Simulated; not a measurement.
Reactions of C₃H₉ClSi (`[SiH3]CCCCl`).

Calculated with an electronic-structure code (gas phase, PBE0-D4/def2-TZVP geometries, no zero-point term in ΔE). CBS: MP2 limit from def2 TZ/QZ plus the TZ coupled-cluster correction, frozen cores. This one scheme is used for every species, atoms too. For atomizations the MP2-based limit and the directly extrapolated one differ by several kJ/mol either way, and by 10 to 25 for some Ge, Se and Sn compounds, so smaller differences from it don't rank the levels. Functionals use def2-TZVPP. No spin–orbit coupling; open shells (•) take unrestricted orbitals. Spin–orbit coupling would lower the free atoms: a little for C, Cl, Si. Elements past krypton have def2 core potentials. For As, Te outer-core shells are correlated without core-valence functions, so the limit isn't a true one: a few kJ/mol of doubt a bond, and 10 to 20 or more in all where bonds break to atoms. Scalar relativity is left out up to krypton. One conformer a species, not always the lowest.

| reaction | ωB97X-V (kJ/mol) | ωB97M-V (kJ/mol) | CCSD(T)/CBS(def2) (kJ/mol) |
| --- | --- | --- | --- |
| `[SiH3]CCCCl` + `O=C[TeH]` → `O=C[Te][SiH3]` + `CCCCl` | -64 | -64 | -70 |
| `[SiH3]CCCCl` + `BN[SiH2]C` → `BN([SiH3])[SiH2]C` + `CCCCl` | -49 | -49 | -52 |
| `[SiH3]CCCCl` + `[SiH3][TeH]` → `[SiH3][Te]CCl` + `CC[SiH3]` | 23 | 22 | 16 |
| `[SiH3]CCCCl` + H–F → `FCC[SiH3]` + `CCl` | 38 | 42 | 55 |
| `[SiH3]CCCCl` + `OC(F)(F)F` → `FC(F)(F)O[SiH3]` + `CCCCl` | -93 | -92 | -93 |
| `[SiH3]CCCCl` → `[SiH3]CCCl` + `[CH2]` (triplet) | 447 | 439 | 437 |
| `[SiH3]CCCCl` → 3 C• + Cl• + 9 H• + Si• | 5017 | 5014 | 5002 |
| `[SiH3]CCCCl` + CH₃OH → `COCC[SiH3]` + `CCl` | 29 | 32 | 37 |
| `[SiH3]CCCCl` + `O[Si](Cl)(Cl)Cl` → `[SiH3]O[Si](Cl)(Cl)Cl` + `CCCCl` | -113 | -112 | -115 |
| `[SiH3]CCCCl` + `[AsH3]` → `[SiH3]C[AsH2]` + `CCCl` | -17 | -18 | -21 |

Largest T1 diagnostic: 0.016, for `O=C[TeH]`.

Wall times of runs on species here (2 to 15 atoms): PBE0-D4/def2-TZVPP single point (23 runs), 0.15 to 6 s each on 2 to 4 threads, plus one NVIDIA H100 GPU for 2 of the runs; PBE0-D4/def2-TZVP vibrational analysis (21 runs), 1.2 s to 3.8 min each on 2 to 4 threads, plus one NVIDIA H100 GPU for one of the runs. They ran on various AMD EPYC, Arm Neoverse and Intel Xeon processors (where recorded). Some hosts and some GPUs were shared, so the times are rough. The program was a development build.
